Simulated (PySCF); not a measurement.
C$_{9}$H$_{11}$, charge +1, singlet, at a GFN2-xTB geometry (a state made from the parent by changing its charge), with bond 16-6 at 1.3 times its length; TPSS/STO-3G (PySCF).

PySCF was given this input:
```python
from pyscf import gto, scf, dft

mol = gto.M(
    atom='''
C    -0.79934073    2.70015023   -0.40966888
C    -0.41640179    1.40659339   -0.21340944
C    -1.39458688    0.38299316    0.02756603
C    -1.01167587   -0.92325683    0.22600443
C    -1.99528289   -2.01170796    0.47846546
C     0.36250764   -1.22454049    0.18578823
C     1.36247301   -0.26172591   -0.04621793
C     2.79150871   -0.67792023   -0.07039299
C     0.97256782    1.04257523   -0.24385437
H    -1.83930093    2.99061929   -0.38994724
H    -0.07674694    3.48173590   -0.59204349
H    -2.43787190    0.66048195    0.04973633
H    -1.90960154   -2.78164773   -0.28684968
H    -3.01330568   -1.63493882    0.48191826
H    -1.79426237   -2.48581031    1.43798280
H     0.75788670   -2.56011973    0.38842335
H     2.95255257   -1.42686105   -0.84434928
H     3.44830619    0.16551947   -0.25897682
H     3.06789174   -1.13102363    0.88048321
H     1.70507933    1.81487052   -0.42529872
''',
    basis='sto-3g',
    charge=1,
    verbose=4,
)

mf = dft.RKS(mol)
mf.xc = 'tpss'
mf.diis = False
mf.max_cycle = 100
mf.kernel()
mf.analyze()
```

Predict the main parts of the log of this PySCF run.


```
PySCF version 2.14.0

[INPUT] verbose = 4
[INPUT] num. atoms = 20
[INPUT] num. electrons = 64
[INPUT] charge = 1
[INPUT] spin (= nelec alpha-beta = 2S) = 0
[INPUT] symmetry False subgroup None
[INPUT] Mole.unit = angstrom
[INPUT] Symbol           X                Y                Z      unit          X                Y                Z       unit  Magmom
[...]
nuclear repulsion = 409.30676620191
number of shells = 38
number of NR pGTOs = 168
number of NR cGTOs = 56
basis = sto-3g
ecp = {}

******** <class 'pyscf.dft.rks.RKS'> ********
method = RKS
initial guess = minao
damping factor = 0
level_shift factor = 0
DIIS disabled
SCF conv_tol = 1e-09
SCF conv_tol_grad = None
SCF max_cycles = 100
direct_scf = True
direct_scf_tol = 1e-13
XC library pyscf.dft.libxc version 7.1.2
    S. Lehtola, C. Steigemann, M. J. T. Oliveira, and M. A. L. Marques,  SoftwareX 7, 1–5 (2018)
XC functionals = tpss
    J. Tao, J. P. Perdew, V. N. Staroverov, and G. E. Scuseria,  Phys. Rev. Lett. 91, 146401 (2003)
    J. P. Perdew, J. Tao, V. N. Staroverov, and G. E. Scuseria,  J. Chem. Phys. 120, 6898 (2004)
    J. Tao, J. P. Perdew, V. N. Staroverov, and G. E. Scuseria,  Phys. Rev. Lett. 91, 146401 (2003)
    J. P. Perdew, J. Tao, V. N. Staroverov, and G. E. Scuseria,  J. Chem. Phys. 120, 6898 (2004)
radial grids:
    Treutler-Ahlrichs [JCP 102, 346 (1995); DOI:10.1063/1.469408] (M4) radial grids

becke partition: Becke, JCP 88, 2547 (1988); DOI:10.1063/1.454033
pruning grids: <function nwchem_prune>
grids dens level: 3
symmetrized grids: False
atomic radii adjust function: <function treutler_atomic_radii_adjust>
small_rho_cutoff = 0
Set gradient conv threshold to 3.16228e-05
Initial guess from minao.
tot grids = 234952
init E= -346.434292573492
[...]
cycle= 1 E= -345.183896680818  delta_E= 1.25  |g|= 0.224  |ddm|= 5.98
[...]
cycle= 2 E= -345.106221104004  delta_E= 0.0777  |g|= 0.482  |ddm|= 1.05
[...]
cycle= 3 E= -344.794170296392  delta_E= 0.312  |g|= 0.943  |ddm|=  2.1
[...]
cycle= 4 E= -342.909868109693  delta_E= 1.88  |g|= 2.12  |ddm|= 3.86
[...]
cycle= 5 E= -313.424908922554  delta_E= 29.5  |g|= 5.63  |ddm|= 13.8

WARN: HOMO 0.358091746249068 == LUMO 0.358254155072251

cycle= 6 E= -268.588205533309  delta_E= 44.8  |g|=  5.2  |ddm|= 24.7
[...]
cycle= 7 E= -263.06153444796  delta_E= 5.53  |g|= 3.76  |ddm|= 29.6
[...]
cycle= 8 E= -260.310988901018  delta_E= 2.75  |g|= 3.25  |ddm|= 31.7
[...]
cycle= 9 E= -263.284262994227  delta_E= -2.97  |g|= 3.69  |ddm|= 31.4
[...]
[...]
[...]
cycle= 87 E= -259.687970089955  delta_E= -2.35  |g|= 4.21  |ddm|= 30.9
[...]
cycle= 88 E= -257.341802482639  delta_E= 2.35  |g|= 3.71  |ddm|= 30.9
[...]
cycle= 89 E= -259.687970089956  delta_E= -2.35  |g|= 4.21  |ddm|= 30.9
[...]
cycle= 90 E= -257.34180248264  delta_E= 2.35  |g|= 3.71  |ddm|= 30.9
[...]
cycle= 91 E= -259.687970089956  delta_E= -2.35  |g|= 4.21  |ddm|= 30.9
[...]
cycle= 92 E= -257.341802482639  delta_E= 2.35  |g|= 3.71  |ddm|= 30.9
[...]
cycle= 93 E= -259.687970089956  delta_E= -2.35  |g|= 4.21  |ddm|= 30.9
[...]
cycle= 94 E= -257.34180248264  delta_E= 2.35  |g|= 3.71  |ddm|= 30.9
[...]
cycle= 95 E= -259.687970089957  delta_E= -2.35  |g|= 4.21  |ddm|= 30.9
[...]
cycle= 96 E= -257.34180248264  delta_E= 2.35  |g|= 3.71  |ddm|= 30.9
[...]
cycle= 97 E= -259.687970089957  delta_E= -2.35  |g|= 4.21  |ddm|= 30.9
[...]
cycle= 98 E= -257.34180248264  delta_E= 2.35  |g|= 3.71  |ddm|= 30.9
[...]
cycle= 99 E= -259.687970089956  delta_E= -2.35  |g|= 4.21  |ddm|= 30.9
[...]
cycle= 100 E= -257.341802482639  delta_E= 2.35  |g|= 3.71  |ddm|= 30.9
SCF not converged.
SCF energy = -257.341802482639
**** SCF Summaries ****
Total Energy =                        -257.341802482639480
Nuclear Repulsion Energy =             409.306766201910193
One-electron Energy =                -1279.619191267887800
Two-electron Energy =                  612.970622583338127
Two-electron Coulomb Energy =          671.497552318857743
DFT Exchange-Correlation Energy =      -58.526929735519573
HOMO-LUMO gap [eV] =                    21.675026187992856
**** MO energy ****
[...]
 ** Mulliken pop on meta-lowdin orthogonal AOs  **
 ** Mulliken pop  **
 ** Mulliken atomic charges  **
charge of    0C =     -3.99998
charge of    1C =     -3.99952
charge of    2C =     -3.91433
charge of    3C =      3.91339
charge of    4C =      3.99985
charge of    5C =      3.94358
charge of    6C =     -1.93506
charge of    7C =      3.96455
charge of    8C =     -3.97106
charge of    9H =     -1.00000
charge of   10H =     -1.00000
charge of   11H =     -0.99920
charge of   12H =      0.99996
charge of   13H =      0.99985
charge of   14H =      0.99996
charge of   15H =      0.99985
charge of   16H =      0.99968
charge of   17H =      0.99855
charge of   18H =      0.99968
charge of   19H =     -0.99975

WARN: System has nonzero charge 1; the dipole moment is origin-dependent.
Location of origin: [0. 0. 0.]

Dipole moment(X, Y, Z, Debye): 52.69133, -303.72647, 48.57043
```

Convergence was not reached.
